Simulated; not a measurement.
The numbers below are computed, except where a source is named.
All-electron atom: the osmium ion Os4+ in [Xe] 4f14 5d3 6p1 (not the ground configuration).

Code: a radial shooting solver on a logarithmic mesh with Libxc functionals. Model: scalar-relativistic Kohn-Sham, PBE, spin-polarised, spherical densities, point nucleus; open shells are filled with parallel spins first (spin-orbit coupling, left out, can overturn this in heavy ions).

Energy parts (Ry):
| part | energy |
|---|---|
| total | -34499.4836 |
| kinetic | 38248.9767 |
| electron-nucleus | -85242.0856 |
| Hartree | 13166.7310 |
| exchange-correlation | -673.1056 |

Orbitals (lengths in bohr, moments of r in powers of bohr):
| orbital | occ. | eigenvalue (Ry) | <1/r> | <r^2> |
|---|---|---|---|---|
| 1s up | 1 | -5433.965 | 90.51 | 0.0004332 |
| 1s down | 1 | -5433.963 | 90.51 | 0.0004332 |
| 2s up | 1 | -949.5356 | 21.18 | 0.006639 |
| 2s down | 1 | -949.5184 | 21.18 | 0.006639 |
| 2p up | 3 | -827.1953 | 19.05 | 0.005532 |
| 2p down | 3 | -827.1809 | 19.05 | 0.005532 |
| 3s up | 1 | -223.8889 | 7.849 | 0.04297 |
| 3s down | 1 | -223.8828 | 7.849 | 0.04297 |
| 3p up | 3 | -187.9745 | 7.212 | 0.04388 |
| 3p down | 3 | -187.9674 | 7.212 | 0.04388 |
| 3d up | 5 | -147.8945 | 6.804 | 0.03637 |
| 3d down | 5 | -147.8822 | 6.804 | 0.03637 |
| 4s up | 1 | -50.25157 | 3.346 | 0.2104 |
| 4s down | 1 | -50.23463 | 3.346 | 0.2104 |
| 4p up | 3 | -38.47363 | 3.033 | 0.2400 |
| 4p down | 3 | -38.45765 | 3.033 | 0.2399 |
| 4d up | 5 | -23.86187 | 2.707 | 0.2768 |
| 4d down | 5 | -23.84287 | 2.707 | 0.2764 |
| 4f up | 7 | -7.62561 | 2.242 | 0.3796 |
| 4f down | 7 | -7.59253 | 2.249 | 0.3746 |
| 5s up | 1 | -10.52294 | 1.344 | 1.116 |
| 5s down | 1 | -10.37776 | 1.354 | 1.103 |
| 5p up | 3 | -7.47797 | 1.151 | 1.471 |
| 5p down | 3 | -7.29455 | 1.161 | 1.452 |
| 5d up | 3 | -3.92859 | 0.8564 | 2.569 |
| 5d down | 0 | -3.70442 | 0.8616 | 2.558 |
| 5f up | 0 | -1.49682 | 0.4165 | 9.979 |
| 6s up | 0 | -3.26199 | 0.5705 | 5.696 |
| 6s down | 0 | -3.05338 | 0.5681 | 5.699 |
| 6p up | 1 | -2.50716 | 0.4824 | 7.895 |
| 6d up | 0 | -1.61402 | 0.3650 | 14.17 |
| 7p up | 0 | -1.26314 | 0.2697 | 26.51 |

The highest occupied level is 6p up at -34.112 eV. The configuration is held as typed, so some empty levels lie below it. Summed over all electrons, <r^2> = 37.26 bohr^2, which gives a Langevin (diamagnetic) susceptibility term of -29.5 x 10^-6 cm^3/mol. Spin moment in Bohr magnetons: 4. The density falls to 0.001 e/bohr^3 at r = 3.78 bohr.

The calculation behind this needed 0.33 s of wall time on one thread (processor not recorded).
